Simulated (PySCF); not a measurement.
Species: B(NCMe)Me3, C₅H₁₂BN.
Structure used (PBE0-D3(BJ)/def2-SVP), in Å, numbered top down from 1:
```
atom  x, y, z in Å
B1    -0.0063    0.0047   -0.8331
N2     0.0031   -0.0053    0.7549
C3     0.0059   -0.0106    1.9051
C4     0.0093   -0.0174    3.3522
H5     0.5028    0.8892    3.7303
H6     0.5498   -0.9002    3.7223
H7    -1.0233   -0.0456    3.7289
C8     1.5607    0.0120   -1.2681
H9     1.6169    0.0225   -2.3694
H10    2.1102   -0.8829   -0.9281
H11    2.1087    0.9014   -0.9119
C12   -0.7987    1.3638   -1.2435
H13   -0.8374    1.4266   -2.3442
H14   -0.3007    2.2826   -0.8883
H15   -1.8427    1.3855   -0.8855
C16   -0.7868   -1.3572   -1.2597
H17   -1.8311   -1.3917   -0.9040
H18   -0.2806   -2.2744   -0.9121
H19   -0.8225   -1.4097   -2.3610
```

Computed with TDDFT wB97X-D/def2-SVPD, vertical, gas phase, core orbitals frozen in the response (PySCF).

Kohn–Sham orbitals with the atoms that hold most of them (Löwdin shares over 4%, at most four atoms):

| orbital | ε (eV) | atoms |
| --- | --- | --- |
| HOMO-3 | -11.13 | C8 18%, C16 18%, C12 18%, H17 7% |
| HOMO-2 | -10.93 | C12 16%, C16 15%, C8 15%, B1 12% |
| HOMO-1 | -9.00 | C12 29%, B1 23%, C16 12%, C8 9% |
| HOMO | -8.99 | C8 24%, B1 23%, C16 21%, C12 4% |
| LUMO | 1.33 | N2 33%, C3 33%, C4 14%, H6 8% |
| LUMO+1 | 1.34 | N2 33%, C3 33%, C4 14%, H5 7% |
| LUMO+2 | 1.39 | C4 36%, C3 20%, H7 9%, H5 9% |

Within 0.005 eV of a neighbour in this list lie LUMO/LUMO+1.

(1) The HOMO–LUMO gap is 10.33 eV. Where does the response calculation put the lowest singlet, and from which orbitals?

Results:

(1) S1 is at 5.95 eV (f = 0.0000), 4.38 eV below the gap, made of HOMO-1/HOMO→LUMO/LUMO+1 (≥88%). Without the coupling terms of the response equations the lowest excitation would equal the gap.

Next come S2 at 6.04 eV (f 0.016), HOMO-1/HOMO→LUMO/LUMO+1 (≥83%); S3 at 6.04 eV (f 0.016), HOMO-1/HOMO→LUMO/LUMO+1 (≥84%); S4 at 6.55 eV (f 0.314), HOMO-1/HOMO→LUMO/LUMO+1 (≥91%); S5 at 7.03 eV (f 0.024), HOMO-1/HOMO→LUMO+2 (≥80%), HOMO-1/HOMO→LUMO+3 (≥17%).

Orbitals of the list HOMO-3 to LUMO+2 that lie within 0.01 eV of each other are written together with a slash and their weights summed (≥ marks a lower bound); for degenerate orbitals outside that list single weights are arbitrary.

The run took 55 s wall (with the writing of density and orbital grids) on one thread, Arm Neoverse V2 (aarch64) (shared host), and the process peaked at 1.0 GiB of memory.
